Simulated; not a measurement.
`C[O][Ga]([OH])[F]` + H₂ → `C[O][GaH][OH]` + H–F  (hydrogenolysis of a Ga–F bond)

Computed with an electronic-structure code on PBE0-D4/def2-TZVP structures; ΔE is electronic, products minus reactants. CCSD(T)/CBS is the MP2 limit (def2-TZVPP, def2-QZVPP) plus CCSD(T) − MP2 in def2-TZVPP, frozen cores. This one scheme is used for every species. DFT in def2-TZVPP. B3LYP here is the variant with VWN-RPA as its local correlation; programs differ in this. For Ga outer-core shells are correlated without core-valence functions, which leaves a few kJ/mol of doubt a bond. Scalar relativity is left out up to krypton. One conformer a species, not always the lowest.

| level | ΔE (eV) |
| --- | --- |
| r2SCANh-D4 | 0.59 |
| r2SCAN0-D4 | 0.56 |
| ωB97M-V | 0.54 |
| PBE-QIDH | 0.54 |
| B3LYP | 0.55 |
| HF/def2-SVP | 0.63 |
| CCSD(T)/def2-SVP | 0.72 |
| SCS-MP2/def2-QZVPP | 0.61 |

(1) What does CCSD(T)/CBS give? (Estimate.)

(2) What do rigid-rotor, harmonic-oscillator terms from PBE0-D4/def2-TZVP frequencies (298.15 K, 1 bar) make of the CCSD(T)/CBS value? (Estimate.)

Largest T1 diagnostic among the species: 0.015.

## Answers

(1) Computed: +0.51 eV. The listed levels differ from it by 0.08, 0.05, 0.03, 0.03, 0.04, 0.12, 0.21, 0.10 eV.

(2) The program gave: ΔZPE = +0.11 eV, ΔH = +0.60 eV, ΔS = 14 J/(mol·K), ΔG = +0.55 eV.

From BLYP to BHLYP (50 % exact exchange), in def2-TZVPP and without D4, ΔE moves by −0.04 eV. At CCSD(T), def2-SVP lies +0.20 eV from the extrapolated value and def2-TZVPP +0.06 eV. Leaving LDA and LC-ωPBE aside and taking each functional with its dispersion term where it has one, the values, not all of them listed here, spread over 0.13 eV, from PBE0-D4 to r2SCAN-D4. LDA lies −0.11 eV from PBE without D4.

CCSD(T)/CBS has its own doubt, a few kJ/mol and more with outer-core shells, so smaller differences from it don't rank the levels.

Wall times of runs on species here (2 to 9 atoms): CCSD(T)/def2-QZVPP single point (3 runs), 0.15 to 30 s each on 2 threads, plus one NVIDIA H100 GPU for one of the runs; PBE0-D4/def2-TZVP vibrational analysis (4 runs), 0.15 s to 2.4 min each on 2 to 4 threads, plus one NVIDIA H100 GPU for one of the runs. They ran on AMD EPYC 7R13 or Intel Xeon Platinum 8488C (where recorded). Some hosts and some GPUs were shared, so the times are rough. The program was a development build.
